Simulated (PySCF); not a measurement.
Isomers of C7H18N2Si, from PBE0-D3(BJ)/def2-SVP geometry optimisation, gas phase in PySCF. One conformer each, no zero-point energy, no frequencies.

Question: Which isomer lies lower at this level?
A. `[CH3:1][N:2]([CH3:3])[SiH2:4][N:5]([CH3:6])[CH2:7][CH:8]1[CH2:9][CH2:10]1` with C1–N2–Si4–N5 -51°, N2–Si4–N5–C6 -52°, Si4–N5–C7–C8 102°, N5–C7–C8–C9 89°: A = 3014, B = 470.0, C = 460.4 MHz, dipole 0.75 D
B. `[CH2:1]=[C:2]([CH3:3])[CH2:4][N:5]([CH3:6])[SiH2:7][N:8]([CH3:9])[CH3:10]` with C1–C2–C4–N5 -126°, C2–C4–N5–C6 63°, C4–N5–Si7–N8 56°, N5–Si7–N8–C9 -130°: A = 1645, B = 687.3, C = 586.4 MHz, dipole 0.72 D

Answer: B. That is `C=C(C)CN(C)[SiH2]N(C)C`, 4.2 kcal/mol below the other.

```tsv
SMILES	mapped SMILES	E (Eh)	relative (kcal/mol)	relative (kJ/mol)	dipole (D)
C=C(C)CN(C)[SiH2]N(C)C	[CH2:1]=[C:2]([CH3:3])[CH2:4][N:5]([CH3:6])[SiH2:7][N:8]([CH3:9])[CH3:10]	-675.64640	0.0	0.0	0.72
CN(C)[SiH2]N(C)CC1CC1	[CH3:1][N:2]([CH3:3])[SiH2:4][N:5]([CH3:6])[CH2:7][CH:8]1[CH2:9][CH2:10]1	-675.63978	4.2	17.4	0.75
```

As drawn, the lower has a C=C bond outside aromatic rings, which the higher lacks; the higher has a three-membered ring, which the lower lacks.

Timing: of two timed runs behind this (PBE0-D3(BJ)/def2-SVP geometry optimisation; inputs of 28 atoms), the shorter took 5.6 min of wall time and the longer 6.9 min, on one thread of Arm Neoverse V1 or Arm Neoverse V2. The hosts were shared with other jobs, which can slow a run.
